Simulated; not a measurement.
`[NH2][Ta](=[O])([OH])[OH]` + CH₄ → `[CH3][Ta](=[O])([OH])[OH]` + NH₃  (formal exchange of groups at a Ta–N bond)

Isolated molecules relaxed with PBE0-D4/def2-TZVP; ΔE leaves out vibrations. CBS: MP2 limit from def2 TZ/QZ plus the TZ coupled-cluster correction, frozen cores. This one scheme is used for every species. Functionals use def2-TZVPP. B3LYP here is the variant with VWN-RPA as its local correlation; programs differ in this. Elements past krypton have def2 core potentials. For Ta outer-core shells are correlated without core-valence functions, which leaves a few kJ/mol of doubt a bond. One conformer a species, not always the lowest.

```tsv
level	ΔE (kJ/mol)	difference from CCSD(T)/CBS
revPBE-D4	88.3	0.6
r2SCANh-D4	91.2	3.5
ωB97X-V	90.8	3.1
ωB97M-V	88.8	1.1
PBE	87.4	-0.3
PBE0	87.7	0.0
B3LYP	93.2	5.5
LC-ωPBE	91.1	3.4
CCSD/def2-SVP	97.2	9.5
CCSD(T)/def2-SVP	97.7	10.0
HF/def2-TZVPP	96.4	8.7
MP2/def2-TZVPP	90.4	2.7
CCSD/def2-TZVPP	88.2	0.5
MP2/def2-QZVPP	90.2	2.5
HF/CBS(def2)	95.8	8.1
MP2/CBS(def2)	90.3	2.6
CCSD(T)/CBS	87.7	0
```

Largest T1 diagnostic among the species: 0.020.

In def2-TZVPP, CCSD(T) changes the Hartree–Fock value by −8.5 kJ/mol (the triples alone add −0.4 kJ/mol) and MP2 changes it by −5.9 kJ/mol. At CCSD(T), def2-SVP lies +10.0 kJ/mol from the extrapolated value and def2-TZVPP +0.1 kJ/mol. Leaving LDA and LC-ωPBE aside and taking each functional with its dispersion term where it has one, the values, not all of them listed here, spread over 7.5 kJ/mol, from PBE-D4 to CAM-B3LYP-D4.

CCSD(T)/CBS has its own doubt, a few kJ/mol and more with outer-core shells, so smaller differences from it don't rank the levels.

Wall times of runs on species here (4 to 10 atoms): revPBE-D4/def2-TZVPP single point (4 runs), 0.25 to 2.5 s each; LC-wPBE/def2-TZVPP single point (3 runs), 0.75 to 2.9 s each; wB97M-V/def2-TZVPP single point (4 runs), 0.9 to 14 s each; CCSD(T)/def2-TZVPP single point (4 runs), 0.55 s to 6.1 min each. They ran on 2 to 4 threads of various AMD EPYC and Arm Neoverse processors (where recorded). Some hosts were shared, and the program was a development build.
